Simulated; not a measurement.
`SC[SiH2][SbH2]` + H–F → `F[SiH2][SbH2]` + CH₃SH  (ligand exchange at the Si–C bond)

Gas-phase electronic energies from the program, PBE0-D4/def2-TZVP geometries. CCSD(T)/CBS is the MP2 limit (def2-TZVPP, def2-QZVPP) plus CCSD(T) − MP2 in def2-TZVPP, frozen cores. This one scheme is used for every species. DFT in def2-TZVPP. B3LYP here is the variant with VWN-RPA as its local correlation; programs differ in this. def2 core potentials past Kr. For Sb outer-core shells are correlated without core-valence functions, which leaves a few kJ/mol of doubt a bond. Each species was taken in one conformer, which may not be the lowest.

`SC[SiH2][SbH2]`:

```xyz
11

S     1.897   -0.671   -1.762
C     0.960   -0.550   -0.215
Si   -0.458    0.675   -0.361
Sb   -1.891    0.843    1.776
H     0.855   -0.927   -2.570
H     0.620   -1.533    0.115
H     1.672   -0.186    0.531
H     0.080    2.022   -0.683
H    -1.345    0.244   -1.478
H    -1.912   -0.861    1.914
H    -0.478    0.944    2.733
```

H–F:

Cartesian coordinates in Å:
```
F 0.405 0.198 0.092
H -0.405 -0.198 -0.092
```

`F[SiH2][SbH2]`:

Z-matrix (Å, degrees):
```
Si
Sb 1 2.571
F 1 1.606 2 108.7
H 1 1.484 2 113.7 3 -119.5
H 1 1.486 2 109.6 3 117.5
H 2 1.711 1 88.0 3 178.4
H 2 1.708 1 91.0 3 87.2
```

CH₃SH:

Cartesian coordinates in Å:
```
C 0.255 -0.059 0.416
S -0.040 0.575 -1.249
H -0.498 0.297 1.118
H 1.226 0.331 0.721
H 0.298 -1.147 0.428
H -1.239 0.003 -1.435
```

CCSD(T)/CBS gives -118.2 kJ/mol.

Question: Another level gave -155.1 kJ/mol. Which?
A. B3LYP/def2-TZVPP
B. ωB97M-V/def2-TZVPP
C. MP2/def2-TZVPP
D. HF/def2-TZVPP

Answer: D. HF/def2-TZVPP -155.1, ωB97M-V -125.4, MP2/def2-TZVPP -115.1, B3LYP -140.5 kJ/mol.

Largest T1 diagnostic among the species: 0.013.

In def2-TZVPP, CCSD(T) changes the Hartree–Fock value by +35.9 kJ/mol (the triples alone add +5.6 kJ/mol) and MP2 changes it by +40.0 kJ/mol. The D4 term adds +13.3 kJ/mol with B3LYP and +7.6 kJ/mol with PBE0; it sums over pairs of atoms, weighted by their polarisabilities, and B3LYP, whose exchange is more repulsive, gets the larger term.

CCSD(T)/CBS has its own doubt, a few kJ/mol and more with outer-core shells, so smaller differences from it don't rank the levels.

Wall-clock times of runs on species here (2 to 11 atoms): B97M-V/def2-TZVPP single point (3 runs), 0.45 to 9 s each; PBE0-D4/def2-TZVPP single point (4 runs), 0.15 to 4.1 s each; CCSD(T)/def2-QZVPP single point (2 runs), 0.75 to 14 s each; PBE0-D4/def2-TZVP vibrational analysis (3 runs), 1.2 to 88 s each; MP2/def2-QZVPP single point (2 runs), 13 to 27 s each; CCSD(T)/def2-TZVPP single point (4 runs), 0.25 s to 4.2 min each. They ran on 2 to 4 threads of Arm Neoverse V1 or Intel Xeon 6975P-C (where recorded). Some hosts were shared, so the times are rough. The program was a development build.
